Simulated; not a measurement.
Results of a calculation; reference values are marked as such.
Yb3+, 67 electrons, occupied as [Xe] 4f13 (the NIST ground configuration). Code: a radial shooting solver on a logarithmic mesh with Libxc functionals. Model: Dirac Kohn-Sham, BLYP, spin-unpolarised, spherical densities, finite nucleus; open shells fill j = l - 1/2 first; Fermi nuclear charge, rms radius 5.3108 fm.

Radial electron density D(r) = 4 pi r^2 rho(r):

```
   r/bohr * D(r) (the largest magnitude, 126, reaches the edge; | marks zero)
 0.002172 |        *
 0.002874 |            *
 0.003802 |                 *
 0.005031 |                       *
 0.006657 |                               *
 0.008737 |                                     *
  0.01156 |                                         *
   0.0153 |                                         *
  0.02024 |                                       *
  0.02678 |                                     *
  0.03543 |                                         *
  0.04651 |                                                 *
  0.06154 |                                                      *
  0.08142 |                                                *
   0.1077 |                                         *
   0.1425 |                                              *
   0.1886 |                                               *
   0.2475 |                                *
   0.3275 |                       *
   0.4334 |                           *
   0.5734 |                       *
   0.7587 |            *
   0.9959 |      *
    1.318 |    *
    1.743 | *
    2.307 *
    3.052 *
    4.038 *
```

D(r) has 4 maxima, at r = 0.0136, 0.0606, 0.169, 0.455 bohr, and minima at 0.0264, 0.109, 0.322 bohr, inside which lie 2.03, 11.11, 29.71 electrons.

Run time: the calculation behind this took 0.17 s of wall time on one thread (processor not recorded).
